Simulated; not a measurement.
Reactions of CH3FIIn, SMILES `F[CH2][InH][I]`.

Program: an electronic-structure code. Geometries: PBE0-D4/def2-TZVP. ΔE: electronic, gas phase. CCSD(T)/CBS is the MP2 limit (def2-TZVPP, def2-QZVPP) plus CCSD(T) − MP2 in def2-TZVPP, frozen cores. Functionals use def2-TZVPP. Elements past krypton have def2 core potentials. For I, In, Na, Sn outer-core shells are correlated without core-valence functions, which leaves a few kJ/mol of doubt a bond. Each species was taken in one conformer, which may not be the lowest.

| reaction | CCSD(T)/CBS(def2) (eV) |
| --- | --- |
| `F[CH2][InH][I]` + `[SiH3][In]([Cl])[Cl]` → `F[CH2][InH][SiH3]` + `[Cl][In]([Cl])[I]` | ? |
| `F[CH2][InH][I]` + `C=C[SiH2]O` → `F[CH2][InH2]` + `C=C[SiH](O)I` | ? |
| `F[CH2][InH][I]` + `[OH][Al]([F])[SH]` → `[F][InH][I]` + `[OH][Al]([SH])[CH2]F` | 1.17 |
| `F[CH2][InH][I]` + `[F][Na]` → `F[CH2][InH][F]` + `[Na][I]` | -0.21 |
| `F[CH2][InH][I]` + `B[SiH2]Cl` → `[Cl][InH][I]` + `B[SiH2]CF` | -0.37 |
| `F[CH2][InH][I]` + `CBN` → `CBNCF` + `[InH2][I]` | 0.05 |
| `F[CH2][InH][I]` + `B[SiH](C)C` → `[BH2][InH][CH2]F` + `C[SiH](C)I` | 0.48 |
| `F[CH2][InH][I]` + `[OH][SnH3]` → `FC[O][SnH3]` + `[InH2][I]` | 0.05 |

Question: Fill in the missing values. (Estimate.)

Answer: The calculation gave: `F[CH2][InH][I]` + `[SiH3][In]([Cl])[Cl]` → `F[CH2][InH][SiH3]` + `[Cl][In]([Cl])[I]`: +0.47 eV; `F[CH2][InH][I]` + `C=C[SiH2]O` → `F[CH2][InH2]` + `C=C[SiH](O)I`: +0.71 eV.

Largest T1 diagnostic: 0.015, for `F[CH2][InH][F]`.

Wall times of runs on species here (2 to 13 atoms): PBE0-D4/def2-TZVPP single point (24 runs), 0.35 to 5.5 s each; PBE0-D4/def2-TZVP vibrational analysis (20 runs), 3.3 s to 4 min each. They ran on 2 to 4 threads of various AMD EPYC, Arm Neoverse and Intel Xeon processors (where recorded). Some hosts were shared, so the times are rough. The program was a development build.
